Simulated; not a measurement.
Reactions of C2H3F3O (`OCC(F)(F)F`).

Computed with an electronic-structure code on PBE0-D4/def2-TZVP structures; ΔE is electronic, products minus reactants. CCSD(T)/CBS adds triple-zeta CCSD(T) − MP2 to the extrapolated MP2 energy (def2 sets, frozen cores). This one scheme is used for every species. DFT in def2-TZVPP. def2 core potentials past Kr. For Br, In, Se outer-core shells are correlated without core-valence functions, which leaves a few kJ/mol of doubt a bond. Scalar relativity is left out up to krypton. Each species was taken in one conformer, which may not be the lowest. Close contacts that the SMILES don't draw, and that count in the energies: F···In 2.52 Å in `[F][In]([F])[O]CC(F)(F)F`.

```csv
reaction,CCSD/CBS(def2) (kJ/mol),HF/CBS(def2) (kJ/mol),PBE-D4 (kJ/mol)
`OCC(F)(F)F` + H₂Se → `FC(F)(F)[SeH]` + CH₃OH,59,70,44
`OCC(F)(F)F` + `[OH][In]([F])[F]` → `[F][In]([F])[O]CC(F)(F)F` + H₂O,-12,-1,-2
`OCC(F)(F)F` + `N=C=O` → `O=C=NCO` + `FC(F)F`,33,27,26
`OCC(F)(F)F` + CH₃SH → `CSC(F)(F)F` + CH₃OH,40,51,27
`OCC(F)(F)F` + HBr → `FC(F)(F)CBr` + H₂O,-24,-6,-20
`OCC(F)(F)F` + `S[SiH2]S` → `OCS[SiH2]S` + `FC(F)F`,24,38,6
```

(1) Give the CCSD(T)/CBS values in the same order. (Best estimate.)

Largest T1 diagnostic: 0.018, for `N=C=O`.

Results:

(1) Computed: 56, -14, 33, 37, -26, 19 kJ/mol.

Wall times of runs on species here: PBE0-D4/def2-TZVP vibrational analysis (15 runs), 0.8 s to 3 min each. They ran on 2 to 4 threads of various AMD EPYC, Arm Neoverse and Intel Xeon processors (where recorded), plus one NVIDIA H100 GPU for one of the runs. Some shared hosts and GPUs; development build.
